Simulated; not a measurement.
Reactions of CH$_{4}$GeO$_{2}$ (`O=C[O][GeH3]`).

Calculated with an electronic-structure code (gas phase, PBE0-D4/def2-TZVP geometries, no zero-point term in ΔE). CCSD(T)/CBS is the MP2 limit (def2-TZVPP, def2-QZVPP) plus CCSD(T) − MP2 in def2-TZVPP, frozen cores. This one scheme is used for every species, atoms too. DFT in def2-TZVPP. No spin–orbit coupling; open shells (•) take unrestricted orbitals. Spin–orbit coupling would lower the free atoms: a little for C, O; clearly for Ge. For Ge outer-core shells are correlated without core-valence functions, so the limit isn't a true one: a few kJ/mol of doubt a bond, and 10 to 20 or more in all where bonds break to atoms. Scalar relativity is left out up to krypton. Each species was taken in one conformer, which may not be the lowest.

```tsv
reaction	CCSD(T)/CBS(def2) (kJ/mol)
`O=C[O][GeH3]` + `OB(O)S` → `O=COB(O)S` + `[OH][GeH3]`	28
`O=C[O][GeH3]` + `[Cl][AlH][Cl]` → `[Cl][Al]([Cl])[GeH3]` + `O=CO`	-1
`O=C[O][GeH3]` → `O=CO` + `[GeH2]`	203
`O=C[O][GeH3]` + `OBCCl` → `O[B]([GeH3])CCl` + `O=CO`	?
`O=C[O][GeH3]` → C• + Ge• + 4 H• + 2 O•	2901
`O=C[O][GeH3]` + `OB(O)O` → `OB(O)[O][GeH3]` + `O=CO`	6
`O=C[O][GeH3]` + `NC=O` → `O=C[NH][GeH3]` + `O=CO`	?
`O=C[O][GeH3]` + `CB(C)O` → `CB(C)OC=O` + `[OH][GeH3]`	?
`O=C[O][GeH3]` + `CCN[SiH2]Cl` → `CC[N]([GeH3])[SiH2]Cl` + `O=CO`	22
`O=C[O][GeH3]` → `[OH][GeH]1[CH2][O]1`	94
```

(1) Fill in the missing values. (Estimate.)

Largest T1 diagnostic: 0.016, for `O=CO`.

Answers

(1) The program gave: `O=C[O][GeH3]` + `OBCCl` → `O[B]([GeH3])CCl` + `O=CO`: +54.8 kJ/mol; `O=C[O][GeH3]` + `NC=O` → `O=C[NH][GeH3]` + `O=CO`: +16.2 kJ/mol; `O=C[O][GeH3]` + `CB(C)O` → `CB(C)OC=O` + `[OH][GeH3]`: +46.7 kJ/mol.

Wall times of runs on species here (3 to 16 atoms): PBE0-D4/def2-TZVPP single point (19 runs), 0.3 to 3.9 s each on 2 to 4 threads, plus one NVIDIA H100 GPU for one of the runs; PBE0-D4/def2-TZVP vibrational analysis (17 runs), 3 s to 3.7 min each on 2 to 4 threads, plus one NVIDIA H100 GPU for one of the runs. They ran on various AMD EPYC, Arm Neoverse and Intel Xeon processors (where recorded). Some hosts and some GPUs were shared, so the times are rough. The program was a development build.
